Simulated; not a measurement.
Spin polarisation of the 5f11 shell in the einsteinium ion Es+. Start: [Rn] 5f(up 5.5, down 5.5) 7s(up 0.5, down 0.5); electrons of 5f are moved from spin down to spin up, other shells keep equal spins. Method: non-relativistic Kohn-Sham, PBE, spin-polarised, spherical densities, point nucleus; computed with a radial shooting solver on a logarithmic mesh with Libxc functionals. Estimate the energy gained and the exchange splitting at a moment of 3 Bohr magnetons.

Answer. At moment 3 the spin-polarisation energy is -1.370 eV and the 5f exchange splitting 1.828 eV, that is 0.609 eV per Bohr magneton; E = -I m^2/4 would give I = 0.609 eV.

Run times: two timed runs behind this needed 0.37 s of wall time each, on one thread (processor not recorded).
